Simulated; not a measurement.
Q: All-electron atom: Rf29+ in [Xe] 4f14 5d(3/2: 4, 5/2: 3). Method: Dirac Kohn-Sham, relativistic LDA (MacDonald-Vosko exchange, VWN5 correlation), spin-unpolarised, spherical densities, finite nucleus; Fermi nuclear charge, rms radius 5.95 fm (estimated from 0.836 A^(1/3) + 0.57 fm); computed with a radial shooting solver on a logarithmic mesh with Libxc functionals. Some entries of the table are withheld. Estimate them.

| orbital | occ. | eigenvalue (hartree) | <r> (bohr) |
|---|---|---|---|
| 1s1/2 | 2 | (1) | (2) |
| 2s1/2 | 2 | -1154.073 | 0.04652 |
| 2p1/2 | 2 | -1120.787 | (3) |
| 2p3/2 | 4 | -861.3145 | (4) |
| 3s1/2 | 2 | -324.7948 | 0.1219 |
| 3p1/2 | 2 | -309.1207 | 0.1135 |
| 3p3/2 | 4 | -247.2677 | 0.1347 |
| 3d3/2 | 4 | -222.8527 | 0.1152 |
| 3d5/2 | 6 | -211.2683 | 0.1212 |
| 4s1/2 | 2 | -109.6453 | 0.2613 |
| 4p1/2 | 2 | (5) | (6) |
| 4p3/2 | 4 | (7) | (8) |
| 4d3/2 | 4 | -73.27835 | 0.2884 |
| 4d5/2 | 6 | -70.23966 | 0.2992 |
| 4f5/2 | 6 | -54.90732 | (9) |
| 4f7/2 | 8 | -54.02692 | (10) |
| 5s1/2 | 2 | -46.78180 | 0.5089 |
| 5p1/2 | 2 | -43.51331 | 0.5173 |
| 5p3/2 | 4 | -38.24814 | 0.5818 |
| 5d3/2 | 4 | -33.27268 | 0.6037 |
| 5d5/2 | 3 | -32.38069 | 0.6207 |

A: 
(1) 1s1/2 eigenvalue (hartree): -5754.969
(2) 1s1/2 <r> (bohr): 0.01131
(3) 2p1/2 <r> (bohr): 0.03687
(4) 2p3/2 <r> (bohr): 0.04880
(5) 4p1/2 eigenvalue (hartree): -102.2205
(6) 4p1/2 <r> (bohr): 0.2573
(7) 4p3/2 eigenvalue (hartree): -84.91243
(8) 4p3/2 <r> (bohr): 0.2966
(9) 4f5/2 <r> (bohr): 0.2784
(10) 4f7/2 <r> (bohr): 0.2835

The calculation behind this took 0.3 s of wall time on one thread (processor not recorded).
